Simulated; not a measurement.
Reactions of ClH₈N₃Si₂ (`N[SiH2]N[SiH](N)Cl`).

Gas-phase electronic energies from the program, PBE0-D4/def2-TZVP geometries. CBS: MP2 limit from def2 TZ/QZ plus the TZ coupled-cluster correction, frozen cores. This one scheme is used for every species. Each species was taken in one conformer, which may not be the lowest. Close contacts that the SMILES don't draw, and that count in the energies: H···Al 1.86 Å in `N[SiH2]B[CH2][AlH2]`.

(1) Order these by ΔE at CCSD(T)/CBS, lowest first. (Best estimate.)
A. `N[SiH2]N[SiH](N)Cl` + `C[SiH](F)[SiH3]` → `C[SiH](F)[SiH2]N` + `N[SiH](Cl)N[SiH3]`
B. `N[SiH2]N[SiH](N)Cl` + `[AlH2][CH2][SiH3]` → `N[SiH]([SiH3])Cl` + `N[SiH2]N[CH2][AlH2]`
C. `N[SiH2]N[SiH](N)Cl` + H–F → `N[SiH2]F` + `N[SiH](N)Cl`
D. `N[SiH2]N[SiH](N)Cl` + `B[CH2][AlH2]` → `N[SiH2]B[CH2][AlH2]` + `N[SiH](N)Cl`

Largest T1 diagnostic: 0.013, for `N[SiH2]B[CH2][AlH2]`.

Results:

(1) C (-78.4 kJ/mol), A (+31.7 kJ/mol), D (+63.8 kJ/mol), B (+201.2 kJ/mol).

Wall-clock times of runs on species here: PBE0-D4/def2-TZVP vibrational analysis (8 runs), 1.2 s to 3.4 min each. They ran on 2 to 4 threads of various Arm Neoverse and Intel Xeon processors (where recorded). Some shared hosts; development build.
